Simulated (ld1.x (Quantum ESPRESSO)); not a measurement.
Ce (Z = 58) PAW: all-electron and pseudo phase curves

* Element: cerium (Ce)
* Generator: ld1.x (Quantum ESPRESSO) 7.5
* Type: PAW
* Functional: PW91
* Relativity: fully relativistic
* Frozen core: [Kr]
* Valence charge: 22
* Reference configuration: 4d10 4f1 5s2 5p6 5d1 6s1.75 6p0.25
* Partial waves: 5s (bound): rcut 1.95, rcutus 2.30 bohr; 6s (bound): rcut 1.95, rcutus 2.30 bohr; 5p (bound): rcut 2.75, rcutus 3.10 bohr; 6p (bound): rcut 2.75, rcutus 3.10 bohr; 4d (bound): rcut 1.00, rcutus 1.25 bohr; 5d (bound): rcut 1.00, rcutus 1.25 bohr; 4f (bound): rcut 1.55, rcutus 1.90 bohr; 4f channel at 0.05 Ry: rcut 1.55, rcutus 1.90 bohr
* Local potential: all-electron potential smoothed inside 2.50 bohr (lloc = -2)
* Core correction: Bessel-smoothed model core, default radius (core density twice the valence density)
* Augmentation charge: BESSEL, radius 1.05 bohr

Open shells are filled in proportion to 2j + 1 (rel_dist='average').

The phase is arctan(r·u′/u) with u = r·R(r), unwrapped; energies in Ry, scanned from -10 to 5 Ry. A pole is an energy at which the radial function vanishes at the test radius. The pseudo phase is shifted by a multiple of π to meet the all-electron one at the reference energy, and phase errors are pseudo minus all-electron; the curves can meet again beyond the range given. Levels narrower than the energy grid can be missing from the lists of poles.

```csv
channel,radius (bohr),reference energy (Ry),"poles, all-electron","poles, pseudo",unbroken range about the reference energy with phases within 0.05 rad,phase error 1 Ry above the reference energy (rad)
s,3.35,-0.29,"-2.97, 1.74","-2.97, 1.72",below 3.4,-0.001
p1/2,3.35,-0.12,"-1.78, 2.59","-1.79, 2.17",below 2.2,-0.043
p3/2,3.35,-0.11,"-1.56, 2.83","-1.56, 2.24",below 0.6,-0.079
d3/2,3.35,-0.25,"0.26, 4.54","0.26, 4.83",below 1.7,+0.003
d5/2,3.35,-0.24,"0.29, 4.61","0.30, 4.89",below 1.8,+0.003
f5/2,3.35,-0.44,"-0.40, 2.54","-0.40, 2.57",below 3.8,+0.000
f7/2,3.35,-0.41,"-0.38, 2.55","-0.38, 2.58",below 3.8,+0.000
```

The ghost test of this file was not conclusive.

Phases in the f7/2 channel:

```tsv
E (Ry)	all-electron	pseudo
-10.00	1.478	1.478
-9.76	1.477	1.477
-9.52	1.476	1.476
-9.28	1.475	1.475
-9.04	1.474	1.474
-8.80	1.472	1.472
-8.56	1.471	1.471
-8.32	1.470	1.470
-8.08	1.468	1.468
-7.84	1.467	1.467
-7.60	1.465	1.465
-7.36	1.464	1.464
-7.12	1.462	1.462
-6.88	1.460	1.460
-6.64	1.458	1.458
-6.40	1.456	1.456
-6.16	1.454	1.454
-5.92	1.452	1.452
-5.68	1.450	1.450
-5.44	1.447	1.447
-5.20	1.444	1.444
-4.96	1.442	1.442
-4.72	1.439	1.439
-4.48	1.435	1.436
-4.24	1.432	1.432
-4.00	1.428	1.428
-3.76	1.424	1.424
-3.52	1.420	1.420
-3.28	1.415	1.415
-3.04	1.410	1.410
-2.80	1.404	1.404
-2.56	1.397	1.397
-2.32	1.390	1.390
-2.08	1.381	1.381
-1.84	1.371	1.371
-1.60	1.359	1.359
-1.36	1.344	1.344
-1.12	1.325	1.325
-0.88	1.298	1.298
-0.64	1.242	1.242
-0.40	-1.416	-1.418
-0.16	-1.844	-1.844
0.08	-1.919	-1.919
0.32	-2.006	-2.006
0.56	-2.146	-2.145
0.80	-2.425	-2.424
1.04	-3.062	-3.057
1.28	-3.877	-3.872
1.52	-4.290	-4.285
1.76	-4.477	-4.473
2.00	-4.581	-4.577
2.24	-4.649	-4.644
2.48	-4.700	-4.694
2.72	-4.742	-4.735
2.96	-4.781	-4.772
3.20	-4.822	-4.809
3.44	-4.869	-4.849
3.68	-4.931	-4.898
3.92	-5.024	-4.965
4.16	-5.200	-5.068
4.40	-5.641	-5.264
4.64	-6.648	-5.732
4.88	-7.285	-6.657
```

Cost: the calculation behind this took 4.1 s on one thread (processor not recorded).
